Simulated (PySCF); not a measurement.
Species: C₄H₆FGa.
Cartesian coordinates in Å at the PBE0-D3(BJ)/def2-SVP level; atoms count from 1:
```xyz
12
C4H6FGa angstrom
F     -3.0964    1.1819   -0.6694
Ga    -1.4539    0.6585   -0.3398
C      0.2336    1.6007   -0.3491
C      1.1363    0.6633   -0.0010
C      0.7691   -0.7765    0.3062
C     -0.7228   -1.1061    0.1357
H      0.5370    2.6290   -0.5539
H      2.2062    0.9030    0.0850
H      1.1025   -0.9893    1.3380
H      1.3983   -1.4283   -0.3260
H     -1.1706   -1.5379    1.0418
H     -0.8978   -1.8257   -0.6789
```

Computed with PBE0-D3(BJ)/def2-SVP geometry optimisation, gas phase in PySCF.

Masses are those of the commonest isotopes; rigid-rotor values at the optimised geometry. 

Give the principal moments of inertia and the rotational constants in GHz.

Ia = 87.03, Ib = 259.40, Ic = 340.17 u·Å²; 505379 MHz·u·Å²/I gives 5807, 1948 and 1486 MHz, that is A = 5.8069, B = 1.9483, C = 1.4857 GHz.

Classify the top.

An asymmetric top: κ = (2 × 1948 − 5807 − 1486)/(5807 − 1486) = -0.79.

What does the inertial defect say?

Not planar: Δ = Ic − Ia − Ib = -6.26 u·Å². For a rigid frame Δ = −2 Σ m c², so Σ m c² = 3.13 u·Å² lies off the ab plane: 3.11 from hydrogen and 0.02 from heavier atoms. The atom farthest from that plane is 0.95 Å away.

Give the other two planar moments, Paa and Pbb, and the rms extents of the mass along the axes.

Paa = Σ m a² = (Ib + Ic − Ia)/2 = 256.27 and Pbb = Σ m b² = (Ia + Ic − Ib)/2 = 83.90 u·Å². With the mass M = 141.97 u, the rms extents √(P/M) along a, b and c are 1.34, 0.77, 0.15 Å.

Which lines would a microwave search look for?

The dipole components are |μa| = 2.76 D, |μb| = 0.38 D, |μc| = 0.01 D. Intensities carry the squares of the components, which stand as 1.00 : 0.02 : 0.00 (a : b : c). Some lines, for components of 0.1 D or more:

| type | branch | J(Ka,Kc) | MHz | lower level (cm⁻¹) |
| --- | --- | --- | --- | --- |
| a | Q | 1(1,0) ← 1(1,1) | 463 | 0.243 |
| a | Q | 2(1,1) ← 2(1,2) | 1388 | 0.457 |
| b | R | 2(0,2) ← 1(1,1) | 2970 | 0.243 |
| b | Q | 3(1,2) ← 3(0,3) | 5646 | 0.681 |
| b | R | 1(1,1) ← 0(0,0) | 7293 | 0.000 |
| b | Q | 3(2,1) ← 3(1,2) | 11101 | 0.869 |
| b | Q | 2(2,1) ← 2(1,2) | 12964 | 0.457 |
| b | R | 2(2,1) ← 1(1,0) | 18906 | 0.259 |
| b | R | 2(2,0) ← 1(1,1) | 19408 | 0.243 |
| b | Q | 3(3,1) ← 3(2,2) | 20473 | 1.233 |
| b | R | 3(2,2) ← 2(1,1) | 21878 | 0.503 |
| b | R | 3(3,0) ← 2(2,1) | 30777 | 0.889 |

PBE0-D3(BJ)/def2-SVP frequencies: not computed here. Constants of a rigid frame at the computed geometry: no zero-point averaging, no centrifugal distortion. Quadrupole hyperfine structure (69Ga) is left out.

The PBE0-D3(BJ)/def2-SVP geometry optimisation behind this (12 atoms in its input) took 60 s on one thread of Arm Neoverse V1, with a peak memory of 0.51 GiB. The host was shared with other jobs.
